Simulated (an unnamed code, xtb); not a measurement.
One start relaxed at several levels (xtb for GFN2-xTB, else the unnamed code in def2-TZVP; the unnamed code runs restricted): Cl2H2O2Si2, drawn as Cl[Si@H]1O[Si@H](Cl)O1.

```xyz
8

Cl     1.4525     1.2906    -2.1515
Cl    -1.4525    -1.2906     2.1515
Si    -0.1249     0.8221    -0.8553
Si     0.1249    -0.8221     0.8553
O      0.3840     0.8730     0.7829
O     -0.3840    -0.8730    -0.7829
H     -1.3681     1.5738    -1.0836
H      1.3681    -1.5738     1.0836
```
Charge 0, spin multiplicity 1.

Bonds are judged by distance (1.2 times the sum of covalent radii, 1.32 for bridging hydrogen, 1.5 where pieces are held stiffly; atoms across a flat four-ring of two O, N, S or halogen bridges, and doubly bridged s-block atoms, are not joined).

| level | first stationary point | lowering from it (kcal/mol) | final structure | point group | Cl–Si bonds (Å) | O–Si bonds (Å) | Si–H bonds (Å) | lowest mode (cm⁻¹) | rough cost (core-s, shared machine) |
|---|---|---|---|---|---|---|---|---|---|
| GFN2-xTB | minimum | 0.0 | same bonds | C2h | 1.960 | 1.667 | 1.437 | 81 | - |
| PBE | minimum | 0.0 | same bonds | C2h | 2.041 | 1.687 | 1.479 | 76 | 80 |
| B3LYP (VWN5) | minimum | 0.0 | same bonds | C2h | [?] | [?] | [?] | 80 | 200 |

Question: Estimate the withheld B3LYP (VWN5) entries.

Answer: 
- B3LYP (VWN5), Cl–Si bonds (Å): 2.037
- B3LYP (VWN5), O–Si bonds (Å): 1.673
- B3LYP (VWN5), Si–H bonds (Å): 1.464
